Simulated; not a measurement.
Sn IV, 47 electrons, occupied as [Kr] 4d10 5d1 (not the ground configuration).

Method: Dirac Kohn-Sham, HCTH/407, spin-unpolarised, spherical densities, finite nucleus; open shells fill j = l - 1/2 first; Fermi nuclear charge, rms radius 4.6519 fm; computed with a radial shooting solver on a logarithmic mesh with Libxc functionals.

Energy parts (hartree):
part                        energy
total                  -6180.11170
kinetic                 6506.24891
electron-nucleus      -14942.67587
Hartree                 2424.77349
exchange-correlation    -168.45822

Orbitals (lengths in bohr, moments of r in powers of bohr; r(90%) holds 90 % of the orbital's charge):
orbital  occ.  eigenvalue (hartree)   <1/r>  r(90%)      <r^4>      <r>
1s1/2       2             -1066.432   53.05  0.0522  3.412e-06  0.02907
2s1/2       2             -162.2337   12.31   0.194  0.0005914   0.1251
2p1/2       2             -151.7149   12.29   0.173  0.0003808   0.1058
2p3/2       4             -143.2386   11.45   0.181  0.0004475   0.1112
3s1/2       2             -32.36317   4.355   0.499    0.02638   0.3389
3p1/2       2             -28.07739   4.265   0.496    0.02556   0.3295
3p3/2       4             -26.52551   4.058   0.512    0.02900   0.3407
3d3/2       4             -18.93712   3.906   0.492    0.02468   0.3118
3d5/2       6             -18.61575   3.853   0.497    0.02569   0.3154
4s1/2       2              -6.18909   1.708    1.18     0.8473   0.8173
4p1/2       2              -4.75895   1.593    1.27      1.108   0.8624
4p3/2       4              -4.47924   1.527    1.31      1.265   0.8912
4d3/2       4              -2.22190   1.255    1.62      3.021    1.058
4d5/2       6              -2.18189   1.239    1.64      3.166    1.070
5d3/2       1              -0.63843  0.3707    4.99      257.3    3.424
5d5/2       0              -0.63480  0.3683    5.02      263.6    3.447

The highest occupied level is 5d3/2 at -17.373 eV. The density falls to 0.001 e/bohr^3 at r = 4.23 bohr. Summed over all electrons, <r^2> = 35.70 bohr^2, which gives a Langevin (diamagnetic) susceptibility term of -28.3 x 10^-6 cm^3/mol.

Cost: the calculation behind this took 0.15 s of wall time on one thread (processor not recorded).
